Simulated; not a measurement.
Total energies of V(S2CMe)3 (C6H9S6V) from the program at B3LYP-D4/6-31G, gas phase (1 Eh = 27.2114 eV = 2625.5 kJ/mol). The reference geometry is relaxed at PBE-D4/def2-SVP.

```tsv
atom	x (Å)	y (Å)	z (Å)
V1	0.023	0.015	-0.004
S2	-2.239	0.773	-0.442
C3	-1.679	2.256	0.193
C4	-2.601	3.428	0.358
S5	-0.046	2.340	0.684
H6	-2.042	4.382	0.295
H7	-3.407	3.407	-0.400
H8	-3.079	3.383	1.361
S9	-0.151	-2.119	-1.142
C10	0.407	-1.243	-2.498
C11	0.546	-1.896	-3.841
S12	0.749	0.416	-2.282
H13	1.340	-1.405	-4.439
H14	0.760	-2.977	-3.737
H15	-0.409	-1.793	-4.402
S16	-0.365	-0.808	2.244
C17	1.334	-0.966	2.292
C18	2.028	-1.550	3.487
S19	2.213	-0.487	0.908
H20	3.047	-1.132	3.596
H21	1.442	-1.374	4.411
H22	2.128	-2.650	3.356
```

```csv
state,geometry,energy (Eh)
charge 0 triplet,reference,-3567.13810
charge 0 singlet,relaxed at PBE-D4/def2-SVP,-3567.10005
free V atom (quartet),–,-943.82295
free S atom (triplet),–,-398.10068
free C atom (triplet),–,-37.84366
free H atom (doublet),–,-0.50027
```

The 6-31G sets use Cartesian d functions. B3LYP takes the VWN-RPA correlation.

Problem. Which of the charge 0 states is lowest, and how far above it are the others?

Solution. The triplet. singlet: -3567.10005 − (-3567.13810) = 0.03805 Eh = 99.9 kJ/mol.

Problem. What is the binding energy per atom against free atoms?

Solution. Atoms: 1 × (-943.82295) + 6 × (-398.10068) + 6 × (-37.84366) + 9 × (-0.50027) = -3563.99142 Eh. Binding: -3563.99142 − (-3567.13810) = 3.14668 Eh = 85.63 eV, or 3.89 eV for each of 22 atoms (no zero-point energy, no counterpoise term).

The restricted singlet is unstable towards broken spin symmetry in Hartree–Fock (as tested in another run); at B3LYP-D4/6-31G this wasn't settled.

Run times: of two timed runs behind this (B3LYP-D4/6-31G single point; inputs of 22 atoms), the shorter needed 9.5 s of wall time and the longer 25 s, on 8 threads of Arm Neoverse N1. Launch command: `dft run in.yaml --threads 8 --pin off --events-out ev --progress --plain --max-ram 19148MiB`. The hosts were shared, so the times are rough. The program was a development build.
